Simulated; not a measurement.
`C[BH][Sb]([F])[F]` + `NC=[Se]` → `CBNC=[Se]` + `[F][SbH][F]`  (cleavage of the B–Sb bond)

Calculated with an electronic-structure code (gas phase, PBE0-D4/def2-TZVP geometries, no zero-point term in ΔE). CCSD(T)/CBS is the MP2 limit (def2-TZVPP, def2-QZVPP) plus CCSD(T) − MP2 in def2-TZVPP, frozen cores. DFT in def2-TZVPP. B3LYP here is the variant with VWN-RPA as its local correlation; programs differ in this. HSE06 is defined as in plane-wave codes. Elements past krypton have def2 core potentials. For Sb, Se outer-core shells are correlated without core-valence functions, which leaves a few kJ/mol of doubt a bond. Scalar relativity is left out up to krypton. One conformer a species, not always the lowest.

| level | ΔE (kJ/mol) | difference from CCSD(T)/CBS |
| --- | --- | --- |
| LDA (SPW92) | -124.4 | -1.2 |
| PBE-D4 | -115.2 | 8.0 |
| r2SCAN-D4 | -120.0 | 3.2 |
| B97M-V | -130.0 | -6.8 |
| r2SCANh-D4 | -120.6 | 2.6 |
| HSE06-D4 | -118.0 | 5.2 |
| CAM-B3LYP-D4 | -125.3 | -2.1 |
| BLYP | -120.2 | 3.0 |
| PBE0 | -118.0 | 5.2 |
| B3LYP | -122.7 | 0.5 |
| r2SCANh | -120.4 | 2.8 |
| BHLYP | -126.4 | -3.2 |
| CCSD/def2-SVP | -134.5 | -11.3 |
| SCS-MP2/def2-TZVPP | -129.3 | -6.1 |
| CCSD/def2-TZVPP | -127.7 | -4.5 |
| CCSD(T)/def2-TZVPP | -128.6 | -5.4 |
| CCSD(T)/CBS | -123.2 | 0 |

Largest T1 diagnostic among the species: 0.017.

From BLYP to BHLYP (50 % exact exchange), in def2-TZVPP and without D4, ΔE moves by −6.2 kJ/mol. At CCSD(T), def2-SVP lies −13.3 kJ/mol from the extrapolated value and def2-TZVPP −5.4 kJ/mol. Leaving LDA and LC-ωPBE aside and taking each functional with its dispersion term where it has one, the values spread over 14.8 kJ/mol, from B97M-V to PBE-D4. LDA lies −8.9 kJ/mol from PBE without D4.

CCSD(T)/CBS has its own doubt, a few kJ/mol and more with outer-core shells, so smaller differences from it don't rank the levels.

Wall times of runs on species here (4 to 11 atoms): PBE-D4/def2-TZVPP single point (4 runs), 1.6 to 2.6 s each; B3LYP-D4/def2-TZVPP single point (4 runs), 2.4 to 4.6 s each; B97M-V/def2-TZVPP single point (4 runs), 4.1 to 22 s each; PBE0-D4/def2-TZVP vibrational analysis (4 runs), 24 s to 7.5 min each. They ran on 2 to 4 threads of various Arm Neoverse and Intel Xeon processors (where recorded). Some hosts were shared, and the program was a development build.
